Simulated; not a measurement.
Two isomers of C3H7ClSi: A = `C[Si]1(Cl)CC1`, B = `C/C=C\[SiH2]Cl`.

Gas-phase electronic energies from the program, PBE0-D4/def2-TZVP geometries. CCSD(T)/CBS adds triple-zeta CCSD(T) − MP2 to the extrapolated MP2 energy (def2 sets, frozen cores). Functionals use def2-TZVPP. B3LYP here is the variant with VWN-RPA as its local correlation; programs differ in this. One conformer a species, not always the lowest.

Which is lower in electronic energy at CCSD(T)/CBS, and by how much? (Best estimate.)

The calculation gave: B, by 0.3 kcal/mol. So small a gap doesn't settle the order.

Give E(B) − E(A) in kcal/mol with PBE0-D4, B2PLYP, B3LYP, B3LYP-D4, MP2/def2-TZVPP, CCSD/def2-TZVPP, HF/def2-TZVPP. (An estimate is asked.)

Computed: PBE0-D4 3.5, B2PLYP -1.0, B3LYP -2.0, B3LYP-D4 -2.2, MP2/def2-TZVPP 2.1, CCSD/def2-TZVPP -0.9, HF/def2-TZVPP -7.6. The order is the other way round with PBE0-D4, MP2/def2-TZVPP.

Largest T1 diagnostic: 0.010.

In def2-TZVPP, CCSD(T) changes the Hartree–Fock value by +7.0 kcal/mol (the triples alone add +0.3 kcal/mol) and MP2 changes it by +9.6 kcal/mol.

Wall times of runs on species here (12 atoms): PBE0-D4/def2-TZVPP single point (2 runs), 3 to 3.5 s each; PBE0-D4/def2-TZVP vibrational analysis, 3 min. They ran on 4 threads of Arm Neoverse V2. The hosts were shared, so the times are rough. The program was a development build.
